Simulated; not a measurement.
Input (CCSD(T)/aug-cc-pV(D+d)Z):
A basis named .json is the Basis Set Exchange file of that set.

Input:
```yaml
crystal:
  periodic: [false, false, false]
  atoms:
    - {symbol: Al, position_ang: [-0.00000000, -0.00000000, -0.53575021]}
    - {symbol: O, position_ang: [-0.00000000, -0.00000000, -2.24291911]}
    - {symbol: Cl, position_ang: [0.00000000, 0.00000000, 1.46518269]}
basis:
  gaussian:
    orbitals: aug-cc-pV_D+d_Z.json
total_charge: 1
magnetization: {spin_polarized: true, initial_magnetization: 1}
correlation: {method: ccsd_t, electrons: outside_noble_gas}
output: {forces: true}
```

Output:

```
Functional definition: HF
integrals: 0.14 GiB planned
861 factors; integrals over basis functions are off by at most 7.8e-4 eV
mean field: 0.32 GiB planned
mean field evaluation 1: about -21098.2730 eV, gradient 5.5e1 eV
mean field evaluation 2: about -21098.2788 eV, gradient 5.5e1 eV
mean field evaluation 4: about -21110.9535 eV, gradient 1.2e1 eV
mean field evaluation 8: about -21112.0204 eV, gradient 4.0e0 eV
mean field evaluation 16: about -21117.4472 eV, gradient 6.1e-1 eV
mean field evaluation 32: about -21111.9330 eV, gradient 2.1e0 eV
mean field evaluation 64: about -21109.8950 eV, gradient 1.9e1 eV
mean field evaluation 96: about -21112.1496 eV, gradient 2.5e0 eV
mean field evaluation 128: about -21117.4507 eV, gradient 2.7e-3 eV
mean field evaluation 160: about -21112.2150 eV, gradient 4.5e-4 eV
mean field evaluation 192: about -21117.4506 eV, gradient 5.2e-2 eV
mean field evaluation 224: about -21113.0917 eV, gradient 1.2e-2 eV
mean field evaluation 256: about -21112.2311 eV, gradient 4.2e-4 eV
mean field evaluation 288: about -21112.2082 eV, gradient 3.4e-1 eV
mean field evaluation 320: about -21112.2384 eV, gradient 4.2e-2 eV
mean field evaluation 352: about -21112.2255 eV, gradient 1.8e-3 eV
mean field evaluation 384: about -21112.0551 eV, gradient 4.2e-1 eV
mean field evaluation 416: about -21112.0964 eV, gradient 4.3e-2 eV
mean field evaluation 448: about -21109.9966 eV, gradient 2.8e0 eV
mean field evaluation 480: about -21110.2366 eV, gradient 4.0e-1 eV
mean field evaluation 512: about -21108.7209 eV, gradient 5.6e-3 eV
mean field -21117.45070903 eV, -776.0519996346 hartree, gradient 2.0e-6 eV, S^2 0.758441; 4 other end points of the search recorded, 0 dependent functions left out
11 core orbitals not correlated
reference -21117.45070903 eV, -776.0519996346 hartree; 8, 7 occupied and 68, 69 virtual orbitals, 861 factors
densities: 0.65 GiB planned
second order -9.14891034 eV of doubles, -0.00000000 eV of singles
coupled cluster: 0.45 GiB planned
cycle   1  -9.59832904 eV  change   -4.5e-1 eV  update   7.9e-2
cycle   2  -9.80288460 eV  change   -2.0e-1 eV  update   2.5e-2
cycle   3  -9.87758220 eV  change   -7.5e-2 eV  update   1.6e-2
cycle   4  -9.87904358 eV  change   -1.5e-3 eV  update   4.8e-3
cycle   5  -9.87636339 eV  change    2.7e-3 eV  update   2.5e-3
cycle   6  -9.87759589 eV  change   -1.2e-3 eV  update   1.2e-3
cycle   7  -9.87839138 eV  change   -8.0e-4 eV  update   5.1e-4
cycle   8  -9.87851647 eV  change   -1.3e-4 eV  update   1.9e-4
cycle   9  -9.87851678 eV  change   -3.1e-7 eV  update   7.6e-5
cycle  10  -9.87850248 eV  change    1.4e-5 eV  update   3.6e-5
cycle  11  -9.87850001 eV  change    2.5e-6 eV  update   1.9e-5
cycle  12  -9.87849903 eV  change    9.7e-7 eV  update   9.1e-6
cycle  13  -9.87850101 eV  change   -2.0e-6 eV  update   3.9e-6
cycle  14  -9.87849966 eV  change    1.4e-6 eV  update   2.1e-6
cycle  15  -9.87849895 eV  change    7.1e-7 eV  update   8.9e-7
cycle  16  -9.87849877 eV  change    1.8e-7 eV  update   3.9e-7
perturbative correction -0.29244301 eV, -0.0107470822 hartree
the calculation of the forces begins
Total energy: -21127.62165080 eV, -776.4257748506 hartree
Atom 0 at    -0.000000    -0.000000    -0.535750 Å, force    -0.000000    -0.000000     0.109144 eV/Å
Atom 1 at    -0.000000    -0.000000    -2.242919 Å, force     0.000000    -0.000000    -0.671153 eV/Å
Atom 2 at     0.000000     0.000000     1.465183 Å, force    -0.000000     0.000000     0.562008 eV/Å
Dipole moment:    -0.000000     0.000000    -0.180429 e Å
```
